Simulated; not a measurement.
`C[CH](O)[GaH2]` + `[CH3][SnH3]` → `[CH3][SnH2][GaH2]` + ethanol  (formal exchange of groups at a Ga–C bond)

Computed with an electronic-structure code on PBE0-D4/def2-TZVP structures; ΔE is electronic, products minus reactants. CBS: MP2 limit from def2 TZ/QZ plus the TZ coupled-cluster correction, frozen cores. DFT in def2-TZVPP. Elements past krypton have def2 core potentials. For Ga, Sn outer-core shells are correlated without core-valence functions, which leaves a few kJ/mol of doubt a bond. Scalar relativity is left out up to krypton. Each species was taken in one conformer, which may not be the lowest. Close contacts that the SMILES don't draw, and that count in the energies: Ga···O 2.32 Å in `C[CH](O)[GaH2]`.

```tsv
level	ΔE (kcal/mol)
r2SCAN0-D4	-20.4
CCSD(T)/def2-SVP	-18.4
```

**Question.** What does CCSD(T)/CBS give? (Best estimate.)

**Answer.** The program gave: -19.6 kcal/mol. The listed levels differ from it by -0.8, 1.2 kcal/mol.

Largest T1 diagnostic among the species: 0.013.

From BLYP to BHLYP (50 % exact exchange), in def2-TZVPP and without D4, ΔE moves by −2.3 kcal/mol. The D4 term adds +0.9 kcal/mol with B3LYP and +0.4 kcal/mol with PBE0; it sums over pairs of atoms, weighted by their polarisabilities, and B3LYP, whose exchange is more repulsive, gets the larger term.

B3LYP here is the variant with VWN-RPA as its local correlation; programs differ in this.

CCSD(T)/CBS has its own doubt, a few kJ/mol and more with outer-core shells, so smaller differences from it don't rank the levels.

Wall-clock times of runs on species here (8 to 11 atoms): PBE0-D4/def2-TZVPP single point (4 runs), 0.95 to 6 s each on 2 threads; PBE0-D4/def2-TZVP vibrational analysis (4 runs), 30 s to 4.2 min each on 2 threads, plus one NVIDIA H100 GPU for one of the runs. They ran on AMD EPYC 7R13 or Arm Neoverse V1 (where recorded). Some hosts and some GPUs were shared with other jobs. The program was a development build.
